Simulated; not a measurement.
The numbers below are computed, except where a source is named.
All-electron atom: Ta VI in [Xe] 4f14.

Code: a radial shooting solver on a logarithmic mesh with Libxc functionals. Model: Dirac Kohn-Sham, PBE, spin-unpolarised, spherical densities, finite nucleus; Fermi nuclear charge, rms radius 5.3507 fm.

Energy parts (hartree):
part                       energy
total                 -15618.8389
kinetic                17526.3544
electron-nucleus      -38804.4192
Hartree                 5974.8579
exchange-correlation    -315.6321

Orbitals (lengths in bohr, moments of r in powers of bohr):
orbital  occ.  eigenvalue (hartree)      <r^2>
1s1/2       2             -2473.681  0.0004789
2s1/2       2             -426.5149   0.007318
2p1/2       2             -407.7894   0.005233
2p3/2       4             -361.1123   0.006436
3s1/2       2             -99.33409    0.04786
3p1/2       2             -90.99455    0.04397
3p3/2       4             -80.94495    0.05059
3d3/2       4             -66.83877    0.03931
3d5/2       6             -64.64950    0.04114
4s1/2       2             -21.93784     0.2378
4p1/2       2             -18.49656     0.2459
4p3/2       4             -16.18376     0.2818
4d3/2       4             -10.52347     0.3096
4d5/2       6             -10.09861     0.3233
5s1/2       2              -4.76310      1.319
5p1/2       2              -3.74110      1.579
5p3/2       4              -3.39468      1.821
4f5/2       6              -3.06127     0.4935
4f7/2       8              -2.98785     0.5096
5d3/2       0              -2.01046      3.025
5d5/2       0              -1.97114      3.144
6s1/2       0              -1.72535      6.330
6p1/2       0              -1.43483      7.844
6p3/2       0              -1.35700      8.666

The highest occupied level is 4f7/2 at -81.303 eV. The electron density at the nucleus is 1.313e+06 e/bohr^3. For comparison, the ionisation energy in NIST's Atomic Spectra Database is 94.01 eV (semi-empirical). In exact Kohn-Sham theory the highest level is minus the ionisation energy, but local and semilocal functionals leave it too shallow, through self-interaction and a potential that decays too fast; potentials with the right tail come closer.

Cost: the run behind this took 0.16 s of wall time on one thread (processor not recorded).
